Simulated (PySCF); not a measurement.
**Structure and largest two-photon cross section among the few lowest singlets (linear parallel light, single beam, Lorentzian half width 0.1 eV, states within 0.08 eV summed)**

Computed with PySCF, TDDFT CAM-B3LYP/aug-cc-pVDZ excited states, vertical, gas phase. Geometry: PBE0-D3(BJ)/def2-SVP.

Each molecule in one low-energy conformer. The parent is Cn1cccc1B(F)F.

The calculation is non-relativistic, which matters for the atoms heavier than Zn.

Task: How does the largest two-photon cross section among the few lowest singlets (linear parallel light, single beam, Lorentzian half width 0.1 eV, states within 0.08 eV summed) change along this series?
- Cn1cccc1B(F)F (base)
- CSc1ccc(B(F)F)n1C (H replaced by SCH3)
- C#Cc1ccc(B(F)F)n1C (H replaced by ethynyl)
- Cn1c(Br)ccc1B(F)F (H replaced by Br)

Result: 
```tsv
molecule	S1 (eV)	f(S1)	largest σ (GM)	at photon λ (nm)
Cn1cccc1B(F)F	5.29	0.265	2.5	427
CSc1ccc(B(F)F)n1C	4.83	0.413	5.2	514
C#Cc1ccc(B(F)F)n1C	4.75	0.486	13.8	403
Cn1c(Br)ccc1B(F)F	5.18	0.376	3.7	479
```
The largest two-photon cross section among the few lowest singlets (linear parallel light, single beam, Lorentzian half width 0.1 eV, states within 0.08 eV summed) is lowest for Cn1cccc1B(F)F and highest for C#Cc1ccc(B(F)F)n1C.

Cost: 4 timed runs behind this (inputs of 15 to 19 atoms) took 77 s to 2.5 min of wall time each, on one thread of various AMD EPYC, Arm Neoverse and Intel Xeon processors. The hosts were shared, so the times are rough.
